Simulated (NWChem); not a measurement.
```json
[
 {"": "A", "SMILES": "[Ag][I]", "formula": "AgI", "geometry optimised at": "PBE0-D3(BJ)/def2-TZVP"},
 {"": "B", "SMILES": "B", "formula": "BH3", "geometry optimised at": "PBE-D3(BJ)/def2-SVP"},
 {"": "C", "SMILES": "[OH][ZrH3]", "formula": "ZrH4O", "geometry optimised at": "PBE0/def2-SVP"},
 {"": "D", "SMILES": "FC1=C[C@H](F)[SiH2]1", "formula": "C3H4F2Si", "geometry optimised at": "PBE0/def2-SVP"}
]
```

### Question
Rank by dipole moment, lowest first, as NWChem gives it at LC-wPBE (HJS exchange hole, range parameter 0.4 per bohr)/def2-SVP; def2 core potentials past Kr. Flexible species stand in one conformer each, which need not be the lowest.

### Answer
B (0.00 D), D (1.38 D), C (2.10 D), A (5.92 D)
